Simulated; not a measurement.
Results of a calculation; reference values are marked as such.
Pd III, 44 electrons, occupied as [Ar] 3d10 4s1.5 4p6 4d8 5d0.5 (fractional occupations, a model configuration).

Level of theory: Dirac Kohn-Sham, PBE, spin-unpolarised, spherical densities, finite nucleus; open shells fill j = l - 1/2 first; Fermi nuclear charge, rms radius 4.5318 fm (a radial shooting solver on a logarithmic mesh with Libxc functionals).

Energy parts (eV):
| part | energy |
|---|---|
| total | -137249.551 |
| kinetic | 143351.234 |
| electron-nucleus | -331369.229 |
| Hartree | 54663.159 |
| exchange-correlation | -3894.714 |

Orbitals (lengths in bohr, moments of r in powers of bohr; <r^-3> diverges for s and p1/2; r(90%) holds 90 % of the orbital's charge):
| orbital | occ. | eigenvalue (eV) | <r^-3> | r(90%) | <r^4> |
|---|---|---|---|---|---|
| 1s1/2 | 2 | -24184.01 | - | 0.0571 | 4.883e-06 |
| 2s1/2 | 2 | -3557.299 | - | 0.214 | 0.0008736 |
| 2p1/2 | 2 | -3301.976 | - | 0.192 | 0.0005711 |
| 2p3/2 | 4 | -3142.566 | 3252 | 0.199 | 0.0006543 |
| 3s1/2 | 2 | -667.4459 | - | 0.559 | 0.04157 |
| 3p1/2 | 2 | -566.6593 | - | 0.560 | 0.04150 |
| 3p3/2 | 4 | -538.8657 | 576.2 | 0.575 | 0.04629 |
| 3d3/2 | 4 | -360.4211 | 87.76 | 0.564 | 0.04292 |
| 3d5/2 | 6 | -354.8788 | 82.83 | 0.569 | 0.04443 |
| 4s1/2 | 1.5 | -115.7407 | - | 1.36 | 1.491 |
| 4p1/2 | 2 | -84.3204 | - | 1.48 | 2.092 |
| 4p3/2 | 4 | -79.7410 | 94.99 | 1.53 | 2.350 |
| 4d3/2 | 4 | -32.0286 | 9.109 | 2.06 | 7.948 |
| 4d5/2 | 4 | -31.4685 | 8.519 | 2.09 | 8.314 |
| 5d3/2 | 0.5 | -8.5722 | 0.6829 | 6.79 | 888.4 |
| 5d5/2 | 0 | -8.5300 | 0.6508 | 6.82 | 906.5 |

The highest occupied level is 5d3/2 at -8.572 eV. The density falls to 0.001 e/bohr^3 at r = 3.71 bohr. The electron density at the nucleus is 1.327e+05 e/bohr^3.

Timing: the run behind this took 0.19 s of wall time on one thread (processor not recorded).
